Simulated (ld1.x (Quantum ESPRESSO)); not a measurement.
# Logarithmic derivatives: C (Z = 6), PAW

C, PAW, made with ld1.x (Quantum ESPRESSO) 7.5 (PBEsol, scalar-relativistic). Core [He], reference 2s2 2p0 (charge +2). Waves: 2s (bound): rcut 0.90, rcutus 1.05 bohr; 2s channel at -2.2 Ry: rcut 0.90, rcutus 1.05 bohr; 2p (bound, empty): rcut 2.00, rcutus 2.30 bohr; 2p channel at -1.5 Ry: rcut 2.00, rcutus 2.30 bohr; 3d channel at 0.05 Ry: rcut 1.45, rcutus 1.85 bohr. Local part: all-electron potential smoothed inside 1.95 bohr (lloc = -1). Core correction: a·sin(br)/r model core, default radius (ld1.x builds one for every PAW set, though the input has nlcc=.false.). Augmentation charge: BESSEL, radius 1.00 bohr.

The phase is arctan(r·u′/u) with u = r·R(r), unwrapped; energies in Ry, scanned from -5 to 5 Ry. A pole is an energy at which the radial function vanishes at the test radius. The pseudo phase is shifted by a multiple of π to meet the all-electron one at the reference energy, and phase errors are pseudo minus all-electron; the curves can meet again beyond the range given. Levels narrower than the energy grid can be missing from the lists of poles.

**Question.** For each channel, where are the poles, and over which energies does the pseudopotential scatter like the atom?

**Answer.**

| channel | radius (bohr) | reference energy (Ry) | poles, all-electron | poles, pseudo | unbroken range about the reference energy with phases within 0.05 rad | phase error 1 Ry above the reference energy (rad) |
| --- | --- | --- | --- | --- | --- | --- |
| s | 2.50 | -2.95 | -2.68, 3.57 | -2.68, 3.56 | the whole range | -0.000 |
| p | 2.50 | -2.32 | -2.06, 3.17 | -2.06, 2.51 | below 0.0 | -0.000 |
| d | 2.50 | 0.05 | 1.50 | 1.50 | below 3.9 | +0.001 |

Phases in the p channel:

```
E (Ry)  all-electron  pseudo
 -5.00         1.347   1.346
 -4.48         1.323   1.323
 -3.96         1.289   1.288
 -3.44         1.229   1.228
 -2.92         1.065   1.064
 -2.40        -0.836  -0.836
 -1.88        -1.669  -1.669
 -1.36        -1.820  -1.820
 -0.84        -1.955  -1.956
 -0.32        -2.191  -2.203
  0.20        -2.832  -2.931
  0.72        -3.904  -4.038
  1.24        -4.353  -4.435
  1.76        -4.527  -4.592
  2.28        -4.618  -4.682
  2.80        -4.679  -4.748
  3.32        -4.725  -4.809
  3.84        -4.767  -4.876
  4.36        -4.809  -4.970
  4.88        -4.858  -5.134
```

Cost: the calculation behind this took 11 s (wall time) on one thread (processor not recorded).
